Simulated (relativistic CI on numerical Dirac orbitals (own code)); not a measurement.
## Level scheme of Hs VII

Method of calculation: Dirac-Coulomb-Breit CI, orbitals from a KLI potential per configuration, a model potential for QED, unscaled Slater integrals (own radial code, finite nucleus).

CI space (outside the closed core [Xe] 4f14 5d10 6s2): 5f14 6p6 6d2, 5f14 6p6 6d 7s, 5f14 6p6 7s2, 5f14 6p6 6d 6f, 5f14 6p6 6d 7p, 5f14 6p6 7s 7p, 5f14 6p6 6f2, 5f14 6p5 6d3, 5f14 6p6 6d 6g, 5f14 6p6 6d 7d, 5f14 6p6 6d 8s, 5f14 6p6 6f 7s, 5f14 6p6 6d 8p, 5f14 6p6 7p2, 5f14 6p6 5g2, 5f13 6p6 6d3, 5f14 6p6 6d 7f, 5f14 6p6 6d 5g, 5f14 6p6 6d 9s, 5f14 6p6 6d 9p, 5f14 6p5 6d2 6f, 5f14 6p6 6g2, 5f13 6p6 6d2 7s, 5f14 6p6 5g 7s, 5f14 6p6 6f 7p, 5f13 6p6 6d2 5g, 5f14 6p5 6d2 7s, 5f14 6p5 6d2 6g, 5f14 6p6 5g 6f, 5f13 6p6 6d2 7p, 5f14 6p6 6g 7s. Double excitations out of closed p, d and f shells are left out; levels of such configurations are missing from the list, as are those of other unlisted configurations, and high levels can miss mixing partners. These lack a partner that the ground configuration has and come out too high: 5f14 6p5 6d2 6f, 5f13 6p6 6d2 7s, 5f13 6p6 6d2 5g, 5f14 6p5 6d2 7s, 5f14 6p5 6d2 6g.

The lowest level is 5f14 6p6 6d2 3F_2, with 80 % of that term; Hund's rules for 5f14 6p6 6d2 give 3F with J = 2, in agreement.

```
No.   Configuration  Term  J  E (cm⁻¹)    %  Landé g
  1    5f14 6p6 6d2    3F  2         0   80    0.737
  2    5f14 6p6 6d2    3P  0     17826   83         
  3    5f14 6p6 6d2    3F  3     18539   99    1.083
  4    5f14 6p6 6d2    1D  2     27118   42    1.149
  5    5f14 6p6 6d2    3F  4     28515   59    1.148
  6    5f14 6p6 6d2    3P  1     31127   99    1.501
  7    5f14 6p6 6d2    1G  4     45726   59    1.101
  8    5f14 6p6 6d2    3P  2     49108   57    1.279
  9  5f14 6p6 6d 7s    3D  1     67904  100    0.498
 10  5f14 6p6 6d 7s    3D  2     71759   82    1.138
 11    5f14 6p6 6d2    1S  0     72282   80         
 12  5f14 6p6 6d 7s    3D  3     88948  100    1.334
 13  5f14 6p6 6d 7s    1D  2     99876   79    1.029
 14  5f14 6p6 6d 7p   3F°  2    143579   71    0.772
 15    5f14 6p6 7s2    1S  0    145545   95         
 16  5f14 6p6 6d 7p   3D°  1    150188   56    0.790
 17  5f14 6p6 6d 7p   3D°  2    169072   40    1.259
 18  5f14 6p6 6d 7p   3F°  3    170865   51    1.124
 19  5f14 6p6 6d 7p   3D°  2    203149   46    1.033
 20  5f14 6p6 7s 7p   3P°  0    205176   73         
 21  5f14 6p6 6d 7p   3P°  1    206003   38    1.075
 22  5f14 6p6 6d 7p   3F°  3    207669   48    1.101
 23  5f14 6p6 6d 7p   3P°  0    213376   73         
 24  5f14 6p6 7s 7p   3P°  1    218057   62    1.414
 25  5f14 6p6 6d 7p   3F°  4    227129   99    1.250
 26  5f14 6p6 6d 7p   3P°  2    227631   52    1.268
 27  5f14 6p6 6d 7p   3D°  3    228195   56    1.192
 28  5f14 6p6 6d 7p   1P°  1    235387   57    1.135
 29  5f14 6p6 7s 7p   3P°  2    270984   97    1.500
 30  5f14 6p6 6d 6f   3H°  4    286022   45    0.933
 31  5f14 6p6 6d 6f   3F°  2    286891   64    0.790
 32  5f14 6p6 6d 6f   3G°  3    288748   60    0.859
 33  5f14 6p6 7s 7p   1P°  1    289202   61    1.054
 34  5f14 6p6 6d 6f   3H°  4    289235   41    0.973
 35  5f14 6p6 6d 6f   3F°  3    292640   37    1.086
 36  5f14 6p6 6d 6f   3H°  5    293587   76    1.048
 37  5f14 6p6 6d 6f   3P°  2    296989   38    1.244
 38  5f14 6p6 6d 6f   3D°  1    300959   56    0.812
 39    5f14 6p6 7p2    3P  0    305263   46         
 40  5f14 6p6 6d 7d    3D  1    305721   64    0.705
 41  5f14 6p6 6d 7d    3G  3    305815   72    0.831
 42  5f14 6p6 6d 6f   1G°  4    306927   45    1.056
 43  5f14 6p6 6d 6f   3G°  4    309422   45    1.134
 44  5f14 6p6 6d 6f   3H°  6    309748   98    1.167
 45  5f14 6p6 6d 6f   1D°  2    310028   24    1.046
```

Energies count from the lowest computed level; ° marks odd parity.

The mean weight of the leading LS term, summed over parents, in these 45 levels is 65 %, and that of the leading jj configuration (from the same eigenvectors) 85 %, so jj coupling describes them better and the LS labels are nominal.

At this charge configurations can still be misplaced by up to about 7 % of their energy. Terms inside the open d or f shell come out 10 to 20 % too wide with unscaled integrals. Levels and lines within the n = 5 or 6 shells can be off by up to 10 % or somewhat more, and those that change n by about 2 %, since core polarisation is missing.

LS names give the leading component of a level, which can be under half, so a name can repeat, a term be missing and a line seem to break the LS rules.

Time and hardware: the run behind this needed 8.1 s (wall time) on one thread of Arm Neoverse V1. The host was shared, so the time is rough.
